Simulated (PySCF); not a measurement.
**Calculated NMR data**

Theoretical values (PySCF 2.14.0 with density-fitted response routines): GIAO PBE0/pcSseg-1 shieldings, geometry from GFN2-xTB. No solvent model, non-relativistic, single conformer, averaged over atoms made equivalent by symmetry, fast rotation or ring inversion.

Shifts are taken against calculated references (same method and geometry level): ¹H (σref 31.72) and ¹³C (σref 186.93) against TMS. Splittings of carbon signals by F and P are missing where no couplings were computed. Where no couplings were computed, multiplicities follow the n + 1 count of equivalent neighbours, and m marks all less simple cases (inequivalent or close neighbours, rings, F or P nearby). Shifts are as computed. Against solution values, carbons near 30 ppm lie about +3 ppm off and those near 130 ppm about +5 ppm. Of 1211 compounds with measured shifts, 218 miss one by over three times the rms of a fit or turn the order of signals round; such compounds aren't used in these exercises.

**1.** SMILES [P@]12(=O)CCC[C@H]1CCC2, C7H13OP. ¹H NMR (400 MHz, computed): δ 2.04 (m, 2H), 1.87 (m, 1H), 1.84 (m, 2H), 1.71 (m, 2H), 1.57 (m, 2H), 1.43 (m, 2H), 1.15 (m, 2H). ¹³C{¹H} NMR (computed): δ 40.3 (CH), 34.3 (CH2), 33.4 (CH2), 26.5 (CH2).

**2.** `Cc1cnnn1CC(F)(F)F`, C5H6F3N3. ¹H NMR (400 MHz, computed): δ 7.59 (s, 1H), 4.83 (m, 2H), 2.53 (s, 3H). ¹³C{¹H} NMR (computed): δ 140.9 (C), 137.6 (CH), 132.7 (C), 52.0 (CH2), 10.7 (CH3).

Timing: of two timed runs behind this (PBE0/pcSseg-1 NMR shielding; inputs of 17 to 22 atoms), the shorter took 54 s of wall time and the longer 61 s, on one thread of AMD EPYC 7R43 or Arm Neoverse V1. The hosts were shared, so the times are rough.
